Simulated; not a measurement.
Calculated with an electronic-structure code (gas phase, PBE0-D4/def2-TZVP geometries, no zero-point term in ΔE). CCSD(T)/CBS adds triple-zeta CCSD(T) − MP2 to the extrapolated MP2 energy (def2 sets, frozen cores). This one scheme is used for every species. Each species was taken in one conformer, which may not be the lowest.

`CC#CC[SiH3]` + `[OH][AlH2]` → `[AlH2][O]C[SiH3]` + `C#CC`  (substitution at a C–C bond)

```tsv
species	HF/CBS(def2) energy (Eh)
`CC#CC[SiH3]`	-445.09367
`[OH][AlH2]`	-318.62658
`[AlH2][O]C[SiH3]`	-647.77042
`C#CC`	-115.91781
```

Q: Work out ΔE.

A: ΔE = (-647.77042) + (-115.91781) − (-445.09367) − (-318.62658) = 0.03202 Eh = +84.1 kJ/mol. CCSD(T)/CBS gives +92.3 kJ/mol.

Largest T1 diagnostic among the species: 0.013.

Leaving LDA and LC-ωPBE aside and taking each functional with its dispersion term where it has one, the values, not all of them listed here, spread over 16.7 kJ/mol, from BLYP-D4 to PBE-QIDH. LDA lies +3.5 kJ/mol from PBE without D4. At CCSD(T), def2-SVP lies −10.9 kJ/mol from the extrapolated value and def2-TZVPP −1.9 kJ/mol.

Wall times of runs on species here (5 to 13 atoms): BLYP-D4/def2-TZVPP single point (4 runs), 0.55 to 3.4 s each; PBE0-D4/def2-TZVP vibrational analysis (4 runs), 21 s to 3.6 min each. They ran on 2 to 4 threads of Arm Neoverse V1 (where recorded). Some hosts were shared, and the program was a development build.
